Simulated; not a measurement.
Results of a calculation; reference values are marked as such.
Effect of the nuclear size on neutral meitnerium, [Rn] 5f14 6d7 7s2. Code: a radial shooting solver on a logarithmic mesh with Libxc functionals. Model: Dirac Kohn-Sham, exchange-only LDA, spin-unpolarised, spherical densities, finite nucleus; open shells fill j = l - 1/2 first; Fermi nuclear charge, rms radius 6.02 fm. The rms radius is varied about that value; shifts are against it.

rms radius (fm)  total energy shift (eV)  density at nucleus (e/bohr^3)  1s1/2 shift (meV)  2s1/2 shift (meV)  6s1/2 shift (meV)  6p1/2 shift (meV)  7s1/2 shift (meV)  6d5/2 shift (meV)  7p1/2 (empty) shift (meV)
5.3093                              -439                      2.966e+07            -159000             -32600               -148              -14.7              -13.3               5.94                       1.04
5.7668                              -157                      2.762e+07             -56800             -11700              -52.9              -5.29              -4.76               2.13                      0.371
6.0196                                 0                      2.662e+07              0.000              0.000              0.000              0.000              0.000              0.000                      0.000
6.2965                               173                      2.561e+07              62700              12800               58.3               5.85               5.24              -2.34                     -0.408
6.7841                               481                      2.401e+07             174000              35600                162               16.3               14.5              -6.51                      -1.13

Slopes of the eigenvalues against <r^2> in GHz/fm^2, as finite differences over the two radii next to the reference (eigenvalue slopes, not the field-shift constants of lines): 1s1/2 4520000, 2s1/2 928000, 6s1/2 4210, 6p1/2 421, 7s1/2 378, 6d5/2 -169, 7p1/2 (empty) -29.5.

Timing: 5 timed runs behind this needed 0.24 s of wall time each, on one thread (processor not recorded).
